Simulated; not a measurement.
PBE exchange is replaced step by step with exact exchange (0 % is PBE, 25 % PBE0; no dispersion term), basis def2-TZVP. System: Ga₃ (the lowest doublet isomer of a short search). Total charge 0; doublet. Geometry: PBE-D4/def2-TZVP, each spin state at its own.

The relaxed quartet has other bonds than the doublet, so its gap is one between isomers.

Geometry of the doublet:

```csv
atom,x (Å),y (Å),z (Å)
Ga1,-1.440,-0.172,-0.152
Ga2,0.728,-0.787,0.987
Ga3,0.711,0.960,-0.836
```

At PBE with 50 % exact exchange/def2-TZVP the charge 0 doublet is spin-contaminated (final ⟨S²⟩ up to 0.95, 0.75 for a pure state). The structure comes from a short search, and lower isomers may exist.

HOMO and LUMO are taken over both spins.

| exact exchange (%) | HOMO (eV) | LUMO (eV) | gap (eV) | ⟨S²⟩ | quartet − doublet (kJ/mol) |
| --- | --- | --- | --- | --- | --- |
| 0 | -4.12 | -3.67 | 0.45 | 0.757 | 3.9 |
| 10 | -4.40 | -3.38 | 1.02 | 0.761 | 1.5 |
| 15 | -4.54 | -3.24 | 1.30 | 0.764 | 0.3 |
| 25 | -4.82 | -2.98 | 1.84 | 0.770 | -2.2 |
| 35 | -5.10 | -2.73 | 2.37 | 0.778 | -4.7 |
| 50 | -5.57 | -2.35 | 3.23 | 0.946 | -8.0 |

Problem. Fit a straight line to the column «quartet − doublet (kJ/mol)» against the share of exact exchange and predict its value at 5 %.

Solution. With x = exact exchange (%) and y = quartet − doublet (kJ/mol): mean x = 22.5, mean y = -1.533; Σ(x − x̄)(y − ȳ) = -393, Σ(x − x̄)² = 1638; slope b = -0.2399, intercept a = ȳ − b·x̄ = 3.865. The residuals of the fitted rows reach 0.2. At x = 5 the line gives 3.865 + (-0.2399 × 5) = 2.7; the run gave 2.7, the same within rounding.

Run times: 14 timed runs behind this (inputs of 3 atoms) needed 2.8 to 26 s of wall time each (median 7.8 s), on 2 threads of Intel Xeon Platinum 8375C. Launch command: `dft run in.yaml --threads 2 --pin off --events-out ev --progress --plain --max-ram 4352MiB`. The hosts were shared with other jobs. The program was a development build.
